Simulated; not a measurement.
Values are calculated unless marked as measured or tabulated.
All-electron atom: Fe7+ in [Ar] 3d1. Code: a radial shooting solver on a logarithmic mesh with Libxc functionals. Model: non-relativistic Kohn-Sham, revTPSS, spin-unpolarised, spherical densities, point nucleus; meta-GGA in the generalised Kohn-Sham scheme.

Unscreened Slater integrals over Kohn-Sham orbitals (cm^-1). Empty in this configuration: 4s.

integral,value
"F0(3d,3d)",254680
"F2(3d,3d)",125970
"F4(3d,3d)",80168
"F0(3d,3p)",252750
"F2(3d,3p)",124210
"G1(3d,3p)",148670
"G3(3d,3p)",93737
"F0(3d,3s)",254850
"G2(3d,3s)",114730
"F0(3d,2p)",337250
"F2(3d,2p)",76538
"G1(3d,2p)",60697
"G3(3d,2p)",34573
"F0(3d,4s)",140350
"G2(3d,4s)",14490
"F0(3p,3p)",253430
"F2(3p,3p)",128720
"F0(3p,3s)",255280
"G1(3p,3s)",170070
"F0(3p,2p)",340330
"F2(3p,2p)",72474
"G0(3p,2p)",28569
"G2(3p,2p)",30174
"F0(3p,4s)",140430
"G1(3p,4s)",12895
"F0(3s,3s)",257430
"F0(3s,2p)",340040
"G1(3s,2p)",29664
"F0(3s,4s)",140750
"G0(3s,4s)",9513.2
"F0(2p,2p)",847120
"F2(2p,2p)",399840
"F0(2p,4s)",157420
"G1(2p,4s)",6141.7
"F0(4s,4s)",112810

Derived for the open shells (J is the average intra-shell exchange parameter used in DFT+U). 3d: Racah B = F2/49 - 5 F4/441 = 1662 cm^-1, C = 35 F4/441 = 6363 cm^-1, C/B = 3.83, F4/F2 = 0.636, J = (F2 + F4)/14 = 14720 cm^-1.

Time and hardware: the run behind this took 0.08 s of wall time on one thread (processor not recorded).
